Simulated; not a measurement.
All-electron atom: W3+ in [Xe] 4f14 5d3. All-electron calculation, non-relativistic Kohn-Sham, TPSS, spin-polarised, spherical densities, point nucleus; open shells are filled with parallel spins first (spin-orbit coupling, left out, can overturn this in heavy ions); meta-GGA in the generalised Kohn-Sham scheme; relativity is left out, which matters for an element this heavy. Program: a radial shooting solver on a logarithmic mesh with Libxc functionals.

Local quantities along the radius. ELF = 1/(1 + alpha^2) is the electron localisation function; alpha = (tau - tau_W)/tau_unif compares the Pauli kinetic energy density with that of the uniform gas (summed over spins); -r V(r) is the screened charge that the Kohn-Sham potential of spin up presents (atomic units); r v_xc is r times the local exchange-correlation potential of spin up (hartree bohr, multiplicative part alone); s = |grad rho|/(2 (3 pi^2)^(1/3) rho^(4/3)) is the reduced gradient.

r (bohr)	ELF	alpha	-r V(r)	r v_xc	s
0.001211	0.999	0.02416	73.62	-0.2187	0.3835
0.001615	0.999	0.02619	73.44	-0.2356	0.3911
0.002155	0.999	0.02916	73.20	-0.2571	0.4014
0.002874	0.999	0.03368	72.89	-0.2842	0.4155
0.003802	0.998	0.04057	72.47	-0.3164	0.4342
0.005071	0.997	0.05235	71.92	-0.3561	0.4606
0.006764	0.995	0.07353	71.20	-0.4024	0.4970
0.009021	0.987	0.1153	70.26	-0.4543	0.5467
0.01203	0.959	0.2064	69.07	-0.5089	0.6105
0.01605	0.849	0.4222	67.56	-0.5557	0.6759
0.0214	0.555	0.8946	65.63	-0.5591	0.6814
0.02855	0.334	1.412	63.22	-0.5362	0.5167
0.03808	0.426	1.162	60.40	-0.6701	0.3018
0.05079	0.667	0.7063	57.04	-0.8690	0.2902
0.0672	0.703	0.6499	53.08	-0.9459	0.3998
0.08962	0.469	1.065	48.33	-0.8871	0.4494
0.1195	0.394	1.240	43.16	-0.9880	0.2696
0.1594	0.657	0.7218	37.64	-1.250	0.2639
0.2126	0.635	0.7584	31.71	-1.224	0.4643
0.2836	0.277	1.616	25.66	-1.057	0.3870
0.3783	0.555	0.8954	20.02	-1.351	0.1642
0.5045	0.719	0.6247	14.91	-1.560	0.3723
0.6729	0.471	1.060	10.73	-1.276	0.6094
0.8975	0.310	1.491	7.845	-1.138	0.5231
1.197	0.608	0.8022	6.062	-1.312	0.5243
1.584	0.636	0.7558	4.774	-1.138	0.8499
2.112	0.343	1.385	4.047	-0.8866	1.485
2.818	0.085	3.287	3.537	-0.5098	2.798
3.758	0.010	10.02	3.453	-0.4502	6.362
5.012	0.000	55.21	3.239	-0.2391	20.76

On this mesh the ELF has minima near r = 0.029, 0.10, 0.28, 0.90 bohr, which separate the shells, and maxima near 0.059 (0.72), 0.18 (0.71), 0.50 (0.72), 1.4 (0.67).

The run behind this took 0.23 s on one thread (processor not recorded).
